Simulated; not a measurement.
Mulliken charges of C2H4ClSn, SMILES `C=[CH][SnH][Cl]` radical from B3LYP/def2-TZVPP (PBE0-D4/def2-TZVP geometry).

| atom | x (Å) | y (Å) | z (Å) | charge (e) |
| --- | --- | --- | --- | --- |
| C1 | -0.280 | 1.252 | 0.474 | -0.191 |
| C2 | 0.700 | 0.466 | 0.045 | -0.320 |
| Sn3 | 0.312 | -1.334 | -1.029 | 0.709 |
| Cl4 | -2.008 | -1.639 | -0.792 | -0.397 |
| H5 | -0.072 | 2.171 | 1.018 | 0.115 |
| H6 | -1.327 | 1.009 | 0.316 | 0.110 |
| H7 | 1.739 | 0.744 | 0.205 | 0.094 |
| H8 | 1.028 | -2.726 | -0.293 | -0.120 |

Problem. By hand: the dipole of these point charges (1 e Å = 4.8032 D).

Solution. Σ q r = (0.734, 0.074, -0.314) e Å, of length 0.802 e Å = 3.85 D.

Problem. How does the dipole of the full density compare? (Estimate.)

Solution. Computed: (0.502, 0.262, 0.003) e Å, 2.72 D; the point charges give 1.42 times that, at 32° from its direction.

Point charges leave out the atoms' own dipoles, such as those of lone pairs, and Mulliken's split depends on the basis, so the two needn't agree.

B3LYP here is the variant with VWN-RPA as its local correlation; programs differ in this.

Wall times of runs on this molecule (8 atoms): PBE0-D4/def2-TZVPP single point, 4.7 s; PBE0-D4/def2-TZVP relaxation, 30 s; PBE0-D4/def2-TZVP vibrational analysis, 96 s. They ran on 4 threads of Arm Neoverse V2. The hosts were shared, so the times are rough. The program was a development build.
